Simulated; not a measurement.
Reaction (cleavage of the Si–Ga bond): `[F][Ga]([F])[SiH3]` + `[SiH3]C[SeH]` → `[SiH3]C[Se][SiH3]` + `[F][GaH][F]`

Isolated molecules relaxed with PBE0-D4/def2-TZVP; ΔE leaves out vibrations. CCSD(T)/CBS adds triple-zeta CCSD(T) − MP2 to the extrapolated MP2 energy (def2 sets, frozen cores). DFT in def2-TZVPP. B3LYP here is the variant with VWN-RPA as its local correlation; programs differ in this. For Ga, Se outer-core shells are correlated without core-valence functions, which leaves a few kJ/mol of doubt a bond. Scalar relativity is left out up to krypton. Each species was taken in one conformer, which may not be the lowest.

| level | ΔE (kJ/mol) | difference from CCSD(T)/CBS |
| --- | --- | --- |
| PBE-D4 | -19.8 | 8.4 |
| r2SCAN-D4 | -25.6 | 2.6 |
| PBE0-D4 | -24.5 | 3.7 |
| B3LYP-D4 | -24.4 | 3.8 |
| ωB97X-V | -26.3 | 1.9 |
| ωB97M-V | -28.0 | 0.2 |
| B2PLYP | -24.3 | 3.9 |
| PBE | -15.0 | 13.2 |
| r2SCAN | -24.2 | 4.0 |
| PBE0 | -20.1 | 8.1 |
| B3LYP | -16.7 | 11.5 |
| HF/def2-TZVPP | -30.1 | -1.9 |
| MP2/def2-TZVPP | -36.6 | -8.4 |
| SCS-MP2/def2-TZVPP | -33.5 | -5.3 |
| CCSD/def2-TZVPP | -26.0 | 2.2 |
| CCSD(T)/def2-TZVPP | -26.8 | 1.4 |
| HF/def2-QZVPP | -31.2 | -3.0 |
| MP2/def2-QZVPP | -37.7 | -9.5 |
| SCS-MP2/def2-QZVPP | -35.0 | -6.8 |
| HF/CBS(def2) | -31.3 | -3.1 |
| MP2/CBS(def2) | -37.9 | -9.7 |
| CCSD/CBS(def2) | -27.4 | 0.8 |
| CCSD(T)/CBS | -28.2 | 0 |

Largest T1 diagnostic among the species: 0.015.

The D4 term adds −7.7 kJ/mol with B3LYP and −4.3 kJ/mol with PBE0; it sums over pairs of atoms, weighted by their polarisabilities, and B3LYP, whose exchange is more repulsive, gets the larger term. From PBE to PBE0 (25 % exact exchange), in def2-TZVPP and without D4, ΔE moves by −5.1 kJ/mol.

CCSD(T)/CBS has its own doubt, a few kJ/mol and more with outer-core shells, so smaller differences from it don't rank the levels.

Wall times of runs on species here (4 to 12 atoms): PBE-D4/def2-TZVPP single point (4 runs), 0.65 to 3.3 s each; B3LYP-D4/def2-TZVPP single point (4 runs), 0.95 to 6.5 s each; PBE0-D4/def2-TZVP relaxation (4 runs), 4.8 to 37 s each; CCSD(T)/def2-TZVPP single point (4 runs), 3.2 s to 3.4 min each. They ran on 2 to 4 threads of various AMD EPYC and Arm Neoverse processors (where recorded). Some hosts were shared, so the times are rough. The program was a development build.
